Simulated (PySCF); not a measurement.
H₇OSi₂ (SMILES [SiH3][OH+][SiH3]), charge +1, singlet, at a GFN2-xTB geometry. Base run: PBE0/6-31G (PySCF).

Here is a job for PySCF.
```python
from pyscf import gto, scf, dft

mol = gto.Mole()
mol.atom = '''
    Si    1.57259310   -0.32787865    0.43128443
    O     0.04546575   -0.19736209   -0.52085237
    Si   -1.59645535    0.44638018   -0.13762810
    H     2.51490900   -0.40711010   -0.67455778
    H     1.51112540    0.92190961    1.16707567
    H     1.34061387   -1.54617037    1.19083611
    H     0.08210873   -0.66697740   -1.36331658
    H    -2.19054693   -0.67297857    0.57578869
    H    -2.06000854    0.68633742   -1.49582128
    H    -1.22785623    1.60486461    0.65562572
'''
mol.basis = '6-31g'
mol.charge = 1
mol.verbose = 5
mol.build()

mf = dft.RKS(mol)
mf.xc = 'pbe0'
mf.kernel()
```

The base run was repeated with changes; each row names its change, and settings that it needs were set with it.

```
change                                                           ΔE vs base (eV)  <S^2>  SCF cycles        outcome
---------------------------------------------------------------  ---------------  -----  ----------  -------------
base                                                                        0.00  0.000           8      converged
charge = 1; multiplicity = 3                                                6.82  2.005          13      converged
charge = 1; multiplicity = 5                                                   -      -          50  not converged
charge = 1; multiplicity = 5; reference = restricted open-shell                -      -          25  not converged
charge = 0; multiplicity = 2; reference = restricted open-shell            -4.36  0.750           8      converged
reference = unrestricted                                                    0.00  0.000           9      converged
charge = 2; multiplicity = 2                                               16.82  0.756          12      converged
charge = 3; multiplicity = 1                                               40.54  0.000          12      converged
charge = 2; multiplicity = 4                                               24.37  3.757          35      converged
charge = 0; multiplicity = 2                                               -4.37  0.753           9      converged
```

Open shells are given as the SCF converged; they aren't shown to be the lowest states, and a large step between rows can be another state.

All states are at the same geometry, so the differences are vertical. Another spin state of an ion may lie lower. Anions depend strongly on diffuse functions, and one that lies above the neutral species isn't bound at this level. A row whose <S^2> is well above S(S+1) is a mixture of spin states.
